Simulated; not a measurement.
A set of 12 reactions (hydrogenolysis), with CCSD(T)/CBS values in kJ/mol:

```
                                          reaction     ΔE
                     `NB(O)Cl` + H₂ → `NBCl` + H₂O   89.4
`CC[N](C)[GaH][CH3]` + H₂ → `[CH3][GaH2]` + `CCNC`   44.0
          `C[SiH2]C(F)Cl` + H₂ → `C[SiH2]CF` + HCl  -70.4
                       `CB(N)P` + H₂ → `CBN` + PH₃   -7.9
     `CO[SiH2][AlH2]` + H₂ → `CO[SiH3]` + `[AlH3]`  -22.8
         `[NH2][SnH2][F]` + H₂ → `[F][SnH3]` + NH₃   -7.7
                    `O=C[SeH]` + H₂ → H₂Se + `C=O`  -20.7
  `CO[SiH](F)[Se]C` + H₂ → `CO[SiH](F)[SeH]` + CH₄  -74.4
 `N[SiH2][SiH](N)Cl` + H₂ → `N[SiH2][SiH2]N` + HCl   99.1
        `F[SiH](F)[GeH3]` + H₂ → `F[SiH2]F` + GeH₄  -15.7
                 `FCC=[Se]` + H₂ → `C=[Se]` + `CF`  -39.8
   `F[SiH2]CC[SiH3]` + H₂ → `CC[SiH3]` + `F[SiH3]`  -23.0
```

Isolated molecules relaxed with PBE0-D4/def2-TZVP; ΔE leaves out vibrations. CCSD(T)/CBS adds triple-zeta CCSD(T) − MP2 to the extrapolated MP2 energy (def2 sets, frozen cores). This one scheme is used for every species. Functionals use def2-TZVPP. Elements past krypton have def2 core potentials. For Ga, Ge, Se, Sn outer-core shells are correlated without core-valence functions, which leaves a few kJ/mol of doubt a bond. Scalar relativity is left out up to krypton. One conformer a species, not always the lowest.

Q: Give the mean, mean absolute and largest difference (level minus CCSD(T)/CBS, kJ/mol) for: PBE-D4, r2SCAN-D4, ωB97X-V, ωB97M-V, PBE, r2SCAN, HF/def2-TZVPP, MP2/def2-TZVPP, SCS-MP2/def2-TZVPP, HF/def2-QZVPP, MP2/def2-QZVPP, HF/CBS(def2), MP2/CBS(def2), CCSD/CBS(def2). (Best estimate.)

A: Computed: 
```json
{"level": "PBE-D4", "mean": "7.2", "mean absolute": "8.8", "largest": "24.4"}
{"level": "r2SCAN-D4", "mean": "5.2", "mean absolute": "7.1", "largest": "20.5"}
{"level": "ωB97X-V", "mean": "-2.4", "mean absolute": "3.8", "largest": "-14.8"}
{"level": "ωB97M-V", "mean": "-2.0", "mean absolute": "4.3", "largest": "-14.3"}
{"level": "PBE", "mean": "1.2", "mean absolute": "7.6", "largest": "20.5"}
{"level": "r2SCAN", "mean": "3.6", "mean absolute": "6.6", "largest": "19.7"}
{"level": "HF/def2-TZVPP", "mean": "-26.0", "mean absolute": "26.0", "largest": "-50.2"}
{"level": "MP2/def2-TZVPP", "mean": "2.9", "mean absolute": "4.3", "largest": "7.5"}
{"level": "SCS-MP2/def2-TZVPP", "mean": "-3.4", "mean absolute": "3.9", "largest": "-10.5"}
{"level": "HF/def2-QZVPP", "mean": "-26.3", "mean absolute": "26.3", "largest": "-50.7"}
{"level": "MP2/def2-QZVPP", "mean": "4.4", "mean absolute": "5.3", "largest": "8.5"}
{"level": "HF/CBS(def2)", "mean": "-26.3", "mean absolute": "26.3", "largest": "-50.8"}
{"level": "MP2/CBS(def2)", "mean": "5.7", "mean absolute": "6.1", "largest": "10.9"}
{"level": "CCSD/CBS(def2)", "mean": "-5.4", "mean absolute": "5.4", "largest": "-8.9"}
```

The largest T1 diagnostic in the set is 0.015, for `C=O` (customary mark 0.02).

CCSD(T)/CBS is a level of theory with its own doubt, and the functionals carry their triple-zeta basis error, so these figures describe this set and don't rank the functionals.

Wall-clock times of runs on species here (2 to 18 atoms): PBE-D4/def2-TZVPP single point (36 runs), 0.1 to 8.1 s each on 2 to 4 threads, plus one NVIDIA H100 GPU for 2 of the runs; r2SCAN-D4/def2-TZVPP single point (36 runs), 0.2 to 9.5 s each on 2 to 4 threads, plus one NVIDIA H100 GPU for 2 of the runs; wB97X-V/def2-TZVPP single point (36 runs), 0.15 to 14 s each on 2 to 4 threads, plus one NVIDIA H100 GPU for 2 of the runs; CCSD(T)/def2-QZVPP single point (15 runs), 0.15 to 33 s each on 2 to 4 threads, plus one NVIDIA H100 GPU for one of the runs; MP2/def2-QZVPP single point (21 runs), 3.6 to 37 s each on 2 to 4 threads, plus one NVIDIA H100 GPU for 2 of the runs; PBE0-D4/def2-TZVP vibrational analysis (32 runs), 0.15 s to 3.5 min each on 2 to 4 threads. They ran on various AMD EPYC, Arm Neoverse and Intel Xeon processors (where recorded). Some hosts and some GPUs were shared with other jobs. The program was a development build.
